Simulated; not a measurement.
`[CH3][Y]([OH])[F]` + HCl → `[OH][Y]([F])[Cl]` + CH₄ at 500 K and 1 bar (ligand exchange at a Y–C bond).

Gas-phase electronic energies from the program, PBE0-D4/def2-TZVP geometries. CCSD(T)/CBS is the MP2 limit (def2-TZVPP, def2-QZVPP) plus CCSD(T) − MP2 in def2-TZVPP, frozen cores. This one scheme is used for every species. Elements past krypton have def2 core potentials. For Y outer-core shells are correlated without core-valence functions, which leaves a few kJ/mol of doubt a bond. One conformer a species, not always the lowest.

```
            species  CCSD(T)/CBS energy (Eh)  H − E (kJ/mol)  S (J/(mol·K))
`[CH3][Y]([OH])[F]`               -253.82257           170.4          437.0
                HCl               -460.38127            32.5          201.9
 `[OH][Y]([F])[Cl]`               -673.84260            77.1          399.8
                CH₄                -40.46206           135.6          206.8
```

H − E and S are ideal-gas, rigid-rotor, harmonic terms from PBE0-D4/def2-TZVP, for one conformer and one mirror image of each species. 1 Eh = 2625.50 kJ/mol, R = 8.31446 J/(mol·K).

Q: By hand: ΔE, ΔH, ΔS and ΔG.

A: ΔE = (-673.84260) + (-40.46206) − (-253.82257) − (-460.38127) = -0.10082 Eh = -264.7 kJ/mol. Δ(H − E) = 77.1 + 135.6 − 170.4 − 32.5 = 9.8, so ΔH = -254.9 kJ/mol. ΔS = 399.8 + 206.8 − 437.0 − 201.9 = -32.3 J/(mol·K). ΔG = -254.9 − 500 × (-32.3)/1000 = -238.8 kJ/mol.

Q: By hand: the equilibrium constant, and the temperature at which ΔG would vanish if ΔH and ΔS stayed fixed.

A: log₁₀ K = −ΔG/(RT ln 10) = 24.9. ΔG = 0 at ΔH/ΔS = 7892 K, far beyond where these terms or the molecules hold.

ΔH outweighs TΔS. A doubt of 5 kJ/mol in ΔE shifts log₁₀ K by 0.5 here. Other conformers and mirror images would add mixing entropy, several J/(mol·K) or more a flexible species. Modes under 60 cm⁻¹, often nearly free rotors, make the harmonic entropy too high. These are equilibria of isolated gas molecules and say nothing of rates. Largest T1 diagnostic: 0.014 (customary marks: 0.02 for closed shells, 0.045 for open ones).

Wall times of runs on species here (2 to 8 atoms): PBE0-D4/def2-TZVPP single point (4 runs), 0.2 to 2.8 s each on 2 to 4 threads; CCSD(T)/def2-QZVPP single point (2 runs), 0.95 to 4.8 s each on 2 threads; MP2/def2-QZVPP single point (2 runs), 4.1 to 14 s each on 2 to 4 threads; PBE0-D4/def2-TZVP relaxation (4 runs), 0.65 to 29 s each on 2 to 4 threads; PBE0-D4/def2-TZVP vibrational analysis (4 runs), 1.5 to 89 s each on 2 to 4 threads; CCSD(T)/def2-TZVPP single point (4 runs), 0.25 s to 2.2 min each on 2 to 4 threads. The processor wasn't recorded. The program was a development build.
